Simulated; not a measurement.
`N[AsH][SiH3]` + `CB(C)O` → `CB(C)O[SiH3]` + `N[AsH2]`  (cleavage of the Si–As bond)

Program: an electronic-structure code. Geometries: PBE0-D4/def2-TZVP. ΔE: electronic, gas phase. CCSD(T)/CBS adds triple-zeta CCSD(T) − MP2 to the extrapolated MP2 energy (def2 sets, frozen cores). DFT in def2-TZVPP. B3LYP here is the variant with VWN-RPA as its local correlation; programs differ in this. HSE06 is defined as in plane-wave codes. For As outer-core shells are correlated without core-valence functions, which leaves a few kJ/mol of doubt a bond. Scalar relativity is left out up to krypton. Each species was taken in one conformer, which may not be the lowest.

Question: Is it downhill or uphill in electronic energy at CCSD(T)/CBS, and by how much? (An estimate is asked.)

Answer: The calculation gave: Downhill: ΔE = -0.58 eV.

Question: What do these levels give: BLYP-D4, B3LYP-D4, PBE-QIDH, B3LYP, HSE06, HF/def2-SVP? (Estimate.)

Answer: The calculation gave: BLYP-D4 -0.54, B3LYP-D4 -0.59, PBE-QIDH -0.54, B3LYP -0.58, HSE06 -0.43, HF/def2-SVP -0.68 eV.

Question: What do rigid-rotor, harmonic-oscillator terms from PBE0-D4/def2-TZVP frequencies (298.15 K, 1 bar) make of the CCSD(T)/CBS value? (Best estimate.)

Answer: the program gave: ΔZPE = -0.07 eV, ΔH = -0.65 eV, ΔS = 4 J/(mol·K), ΔG = -0.66 eV. Modes under 50 cm⁻¹ make the entropy rough.

Largest T1 diagnostic among the species: 0.011.

From PBE to PBE0 (25 % exact exchange), in def2-TZVPP and without D4, ΔE moves by −0.07 eV. In def2-TZVPP, CCSD(T) changes the Hartree–Fock value by +0.24 eV (the triples alone add +0.03 eV) and MP2 changes it by +0.23 eV. At CCSD(T), def2-SVP lies +0.07 eV from the extrapolated value and def2-TZVPP −0.01 eV.

Wall times of runs on species here (6 to 14 atoms): BLYP-D4/def2-TZVPP single point (4 runs), 1.1 to 4.3 s each; CCSD(T)/def2-SVP single point (4 runs), 1.9 to 13 s each; PBE0-D4/def2-TZVP relaxation (4 runs), 14 s to 5 min each; PBE0-D4/def2-TZVP vibrational analysis (4 runs), 45 s to 5.7 min each. They ran on 2 to 4 threads of Arm Neoverse V1 or Intel Xeon Platinum 8375C (where recorded). Some hosts were shared, and the program was a development build.
